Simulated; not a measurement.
`C[Se][Ga]([Cl])[Cl]` + `[GaH3]` → `C[Se][GaH2]` + `[Cl][GaH][Cl]`  (formal exchange of groups at the Se–Ga bond)

Program: an electronic-structure code. Geometries: PBE0-D4/def2-TZVP. ΔE: electronic, gas phase. CCSD(T)/CBS is the MP2 limit (def2-TZVPP, def2-QZVPP) plus CCSD(T) − MP2 in def2-TZVPP, frozen cores. Functionals use def2-TZVPP. B3LYP here is the variant with VWN-RPA as its local correlation; programs differ in this. HSE06 is defined as in plane-wave codes. For Ga, Se outer-core shells are correlated without core-valence functions, which leaves a few kJ/mol of doubt a bond. Scalar relativity is left out up to krypton. One conformer a species, not always the lowest.

`C[Se][Ga]([Cl])[Cl]`:

```xyz
8

C    -0.110    1.369    0.610
Se   -1.449   -0.017    0.245
Ga   -0.050   -1.582   -0.674
Cl    2.041   -1.196   -0.874
Cl   -0.765   -3.464   -1.360
H     0.362    1.693   -0.313
H    -0.662    2.195    1.054
H     0.634    1.002    1.311
```

`[GaH3]`:

```xyz
4

Ga    0.000   -0.001    0.000
H    -1.514    0.394    0.114
H     0.988    0.335    1.171
H     0.526   -0.728   -1.285
```

`C[Se][GaH2]`:

```xyz
8

C     0.900    0.776   -0.830
Se    1.119   -0.608    0.541
Ga   -1.090   -1.005    1.071
H     1.341    0.413   -1.757
H     1.418    1.673   -0.499
H    -0.156    0.993   -0.982
H    -1.378   -2.080    2.165
H    -2.154   -0.162    0.291
```

`[Cl][GaH][Cl]`:

Z-matrix (Å, degrees):
```
Ga
Cl 1 2.128
Cl 1 2.128 2 115.1
H 1 1.545 2 122.4 3 180.0
```

```
             level  ΔE (kcal/mol)  difference from CCSD(T)/CBS
         r2SCAN-D4           -4.0                         -0.2
        r2SCANh-D4           -3.8                          0.0
          HSE06-D4           -3.6                          0.2
      CAM-B3LYP-D4           -3.3                          0.5
          PBE-QIDH           -3.6                          0.2
            revPBE           -4.7                         -0.9
              BLYP           -4.9                         -1.1
             B3LYP           -4.5                         -0.7
RPA@PBE/def2-TZVPP           -2.8                          1.0
    MP2/def2-QZVPP           -3.1                          0.7
       CCSD(T)/CBS           -3.8                            0
```

Largest T1 diagnostic among the species: 0.013.

From BLYP to BHLYP (50 % exact exchange), in def2-TZVPP and without D4, ΔE moves by +0.8 kcal/mol. Leaving LDA and LC-ωPBE aside and taking each functional with its dispersion term where it has one, the values, not all of them listed here, spread over 1.3 kcal/mol, from r2SCAN-D4 to BHLYP-D4. The D4 term adds +1.4 kcal/mol with B3LYP and +0.9 kcal/mol with PBE0; it sums over pairs of atoms, weighted by their polarisabilities, and B3LYP, whose exchange is more repulsive, gets the larger term.

CCSD(T)/CBS has its own doubt, a few kJ/mol and more with outer-core shells, so smaller differences from it don't rank the levels.

Wall times of runs on species here (4 to 8 atoms): HSE06-D4/def2-TZVPP single point (2 runs), 1 to 4.1 s each on 2 threads; BHLYP-D4/def2-TZVPP single point (4 runs), 0.9 to 8 s each on 2 to 4 threads; B3LYP-D4/def2-TZVPP single point (4 runs), 1.1 to 11 s each on 2 to 4 threads; r2SCANh-D4/def2-TZVPP single point (4 runs), 1.6 to 13 s each on 2 to 4 threads; CCSD(T)/def2-QZVPP single point, 29 s on 2 threads; PBE0-D4/def2-TZVP vibrational analysis (4 runs), 14 s to 4.7 min each on 2 to 4 threads. The processor was Arm Neoverse V1 (where recorded). Some hosts were shared, so the times are rough. The program was a development build.
